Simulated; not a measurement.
The numbers below are computed, except where a source is named.
At54+, 31 electrons, occupied as [Ar] 3d10 4s2 4p1 (the NIST ground configuration).

Level of theory: Dirac Kohn-Sham, LB94 model potential, spin-unpolarised, spherical densities, finite nucleus; open shells fill j = l - 1/2 first; Fermi nuclear charge, rms radius 5.5391 fm (a radial shooting solver on a logarithmic mesh with Libxc functionals).

Energy parts (Ry):
| part | energy |
|---|---|
| kinetic | 49501.9541 |
| electron-nucleus | -97427.7489 |
| Hartree | 7232.1037 |
(The LB94 potential has no energy functional, so no total or exchange-correlation energy is given.)

Orbitals (lengths in bohr, moments of r in powers of bohr; r(90%) holds 90 % of the orbital's charge):
orbital  occ.  eigenvalue (Ry)      <r>       <r^4>  r(90%)
1s1/2       2        -7281.672  0.01527   2.939e-07  0.0281
2s1/2       2        -1503.280  0.06337  0.00004100  0.0997
2p1/2       2        -1456.935  0.05173  0.00002385  0.0868
2p3/2       4        -1263.621  0.06098  0.00004012  0.0990
3s1/2       2        -525.9195   0.1625    0.001373   0.239
3p1/2       2        -505.1031   0.1528    0.001167   0.230
3p3/2       4        -459.8819   0.1686    0.001668   0.251
3d3/2       4        -426.4613   0.1455    0.001049   0.225
3d5/2       6        -416.7672   0.1503    0.001165   0.231
4s1/2       2        -259.3472   0.3211     0.01873   0.455
4p1/2       1        -250.3480   0.3155     0.01805   0.452
4p3/2       0        -234.6077   0.3377     0.02342   0.482
4d3/2       0        -220.7817   0.3224     0.02065   0.469
4d5/2       0        -217.3695   0.3285     0.02212   0.477
5s1/2       0        -155.0201   0.5346      0.1373   0.742

The highest occupied level is 4p1/2 at -3406.2 eV. The electron density at the nucleus is 3.514e+06 e/bohr^3. The density falls to 0.001 e/bohr^3 at r = 0.79 bohr. For comparison, the ionisation energy in NIST's Atomic Spectra Database is 3388 eV (theoretical). In exact Kohn-Sham theory the highest level is minus the ionisation energy, but local and semilocal functionals leave it too shallow, through self-interaction and a potential that decays too fast; potentials with the right tail come closer.

Beside tabulated values, note that spin-unpolarised runs miss the spin-polarisation part of the exchange energy of open shells.

Time and hardware: the calculation behind this took 0.16 s on one thread (processor not recorded).
